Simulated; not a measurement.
Ligand exchange: C3H8ClGa + C2H6Mg → C3H9Ga + C2H5ClMg

Species: C3H8ClGa `C[CH2][Ga]([CH3])[Cl]`, singlet; C2H6Mg `C[CH2][MgH]`, singlet; C3H9Ga `C[CH2][GaH][CH3]`, singlet; C2H5ClMg `C[CH2][Mg][Cl]`, singlet. The partners trade Cl for H: Ga–Cl and Mg–H bonds give way to Ga–H and Mg–Cl.

Shapes, held fixed at every level: PBE0-D4/def2-TZVP. Flexible molecules stand in one conformer, not always the lowest. Programs: an electronic-structure code. The zero-point and thermal change to 298 K, harmonic and unscaled (PBE0-D4/def2-TZVP), is +3.0 kJ/mol.

```json
{"level": "HF/def2-SVP", "kind": "Hartree–Fock", "ΔH(298 K) (kJ/mol)": "-69.4", "less CCSD(T)/def2-TZVPP": "-11.3"}
{"level": "PBE0-D4/def2-TZVPP", "kind": "global hybrid", "ΔH(298 K) (kJ/mol)": "-57.4", "less CCSD(T)/def2-TZVPP": "+0.7"}
{"level": "wB97M-V/def2-TZVPP", "kind": "range-separated hybrid", "ΔH(298 K) (kJ/mol)": "-59.8", "less CCSD(T)/def2-TZVPP": "-1.7"}
{"level": "CCSD(T)/def2-SVP", "kind": "coupled cluster or CI", "ΔH(298 K) (kJ/mol)": "-65.1", "less CCSD(T)/def2-TZVPP": "-7.0"}
{"level": "CCSD/def2-SVP", "kind": "coupled cluster or CI", "ΔH(298 K) (kJ/mol)": "-66.3", "less CCSD(T)/def2-TZVPP": "-8.2"}
{"level": "CCSD/def2-TZVPP", "kind": "coupled cluster or CI", "ΔH(298 K) (kJ/mol)": "-60.1", "less CCSD(T)/def2-TZVPP": "-2.0"}
{"level": "CCSD(T)/def2-TZVPP", "kind": "coupled cluster or CI", "ΔH(298 K) (kJ/mol)": "-58.1", "less CCSD(T)/def2-TZVPP": "0.0"}
```

The highest level, CCSD(T)/def2-TZVPP, gives ΔH(298 K) = -58.1 kJ/mol; the levels span -69.4 to -57.4. The column of differences is taken from that level and isn't an error. No measured value is set beside it here. Relativity is left out for Ga. Outer-core shells of Ga, Mg are correlated, in sets that cover them unevenly.

Timing: 20 timed runs behind this (inputs of 9 to 13 atoms) took 1.7 s to 3.1 min of wall time each (median 11 s), on 2 to 4 threads of AMD EPYC 7R13 or Arm Neoverse V2 (where recorded), plus one NVIDIA H100 GPU for 6 of the runs. Some hosts and some GPUs were shared, and the program was a development build.
